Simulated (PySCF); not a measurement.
**Structure elucidation problem**

An unknown has the formula C₆H₈O₂Si. Its calculated NMR data are:

¹H NMR (600 MHz, computed): δ 7.15 (m, 1H), 6.71 (d, 1H), 6.18 (m, 1H), 4.81 (m, 2H), 2.31 (s, 3H).

¹³C{¹H} NMR (computed): δ 178.3, 159.8, 148.2, 138.6, 129.1, 22.9.

- σ from GIAO-PBE0/pcSseg-1
- geometry: GFN2-xTB
- run in PySCF
- equivalent nuclei averaged, isolated molecule, one computed conformer, non-relativistic

Referencing at the same level of theory: TMS for ¹H and ¹³C.

Choose the structure that fits.
A. O=CCC1=C[SiH2]C=CO1
B. COC(=O)C1=CC=C[SiH2]1
C. C[SiH2]C1C(=O)C=CC1=O
D. C=C(C#C[SiH2]C)C(=O)O
E. CC(=O)C1=C[SiH2]C=CO1
F. CC(=O)OC1=CC=C[SiH2]1

## Answers

F. 

The formula gives 4 degrees of unsaturation (1 ring in the answer). 6 carbon signals for 6 carbons: no two carbons are equivalent. Carbon types of the structure: 2 × C, 3 × CH, 1 × CH3, leaving 2 H on heteroatoms. δC 178.3: ester carbonyl carbon; it is a carbonyl in resonance with an O or N lone pair, the region of acids, esters and amides. δC 159.8: alkene carbon bearing oxygen; an sp2 carbon further deshielded by the attached heteroatom. δC 148.2, 138.6: alkene CH; an sp2 carbon of a C=C bond. δC 129.1: β carbon of an enol-ether or enamine type C=C. δH 2.31: hydrogen on a methyl carbon α to a carbonyl; α to C=O.

The others: CC(=O)C1=C[SiH2]C=CO1 has carbons computed at 196.4, 164.8, 160.9, 108.2, 98.9, 28.9; C[SiH2]C1C(=O)C=CC1=O would give 4 carbon signals, not 6; COC(=O)C1=CC=C[SiH2]1 has carbons computed at 170.9, 166.3, 155.3, 146.5, 140.1, 49.9; C=C(C#C[SiH2]C)C(=O)O would give 4 signals for carbon-bound and other non-exchanging H, not 5; O=CCC1=C[SiH2]C=CO1 would give 6 signals for carbon-bound and other non-exchanging H, not 5.

Shifts are as computed. Against solution values, carbons near 30 ppm lie about +3 ppm off and those near 130 ppm about +5 ppm. Of 1211 compounds with measured shifts, 218 miss one by over three times the rms of a fit or turn the order of signals round; such compounds aren't used in these exercises. Multiplicities follow the n + 1 count of equivalent neighbours, as no J values were calculated; m marks all less simple cases, F and P coupling included.

Cost: 6 timed runs behind this (PBE0/pcSseg-1 NMR shielding; inputs of 17 atoms) needed 27 s to 2.6 min of wall time each (median 39 s), on one thread of various AMD EPYC, Arm Neoverse and Intel Xeon processors. The hosts were shared, so the times are rough.
